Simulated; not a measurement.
All-electron atom: Fr III in [Xe] 4f14 5d8 6s2 6p5 5f2 (not the ground configuration). All-electron calculation, Dirac Kohn-Sham, PBE, spin-unpolarised, spherical densities, point nucleus; open shells fill j = l - 1/2 first. Program: a radial shooting solver on a logarithmic mesh with Libxc functionals.

X-ray form factor f0, the Fourier transform of the density (f0(0) = 85):

sin(theta)/lambda (1/angstrom),f0 (electrons)
0.05,83.897
0.1,80.948
0.15,76.942
0.2,72.620
0.25,68.447
0.3,64.619
0.4,57.999
0.5,52.359
0.6,47.387
0.8,39.177
1,32.885
1.25,26.789
1.5,22.126
2,16.403

Cost: the run behind this needed 0.23 s (wall time) on one thread (processor not recorded).
